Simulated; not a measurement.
Computed with an electronic-structure code on PBE0-D4/def2-TZVP structures; ΔE is electronic, products minus reactants. CBS: MP2 limit from def2 TZ/QZ plus the TZ coupled-cluster correction, frozen cores. DFT in def2-TZVPP. Each species was taken in one conformer, which may not be the lowest. Close contacts that the SMILES don't draw, and that count in the energies: H···Al 1.92 Å in `B[S][Al]([F])[F]`.

`BO[SiH2]B` + `[F][Al]([F])[SH]` → `B[S][Al]([F])[F]` + `BO[SiH3]`  (cleavage of the B–Si bond)

(1) Is it downhill or uphill in electronic energy at CCSD(T)/CBS, and by how much? (Best estimate.)

(2) What do these levels give: LDA (SPW92), r2SCAN-D4, PBE0-D4, r2SCANh-D4, B2PLYP, PBE, revPBE, RPA@PBE/def2-TZVPP, MP2/def2-SVP, CCSD/def2-SVP, HF/def2-TZVPP, CCSD/def2-TZVPP? (Estimate.)

Largest T1 diagnostic among the species: 0.015.

## Answers

(1) Computed: Downhill: ΔE = -29.2 kcal/mol.

(2) Computed: LDA (SPW92) -32.2, r2SCAN-D4 -30.5, PBE0-D4 -28.9, r2SCANh-D4 -30.3, B2PLYP -28.2, PBE -28.8, revPBE -27.4, RPA@PBE/def2-TZVPP -28.9, MP2/def2-SVP -34.9, CCSD/def2-SVP -31.6, HF/def2-TZVPP -22.6, CCSD/def2-TZVPP -27.4 kcal/mol.

At CCSD(T), def2-SVP lies −4.1 kcal/mol from the extrapolated value and def2-TZVPP +0.2 kcal/mol. Leaving LDA and LC-ωPBE aside and taking each functional with its dispersion term where it has one, the values, not all of them listed here, spread over 4.0 kcal/mol, from r2SCAN-D4 to BHLYP-D4. LDA lies −3.4 kcal/mol from PBE without D4.

Wall times of runs on species here (5 to 10 atoms): CCSD(T)/def2-SVP single point (4 runs), 0.6 to 4.1 s each; LC-wPBE/def2-TZVPP single point (3 runs), 0.95 to 3.2 s each; r2SCAN-D4/def2-TZVPP single point (4 runs), 1.8 to 6 s each; PBE0-D4/def2-TZVP vibrational analysis (4 runs), 25 s to 2.2 min each. They ran on 2 to 4 threads of Arm Neoverse V2 or Intel Xeon Platinum 8375C (where recorded). Some hosts were shared, so the times are rough. The program was a development build.
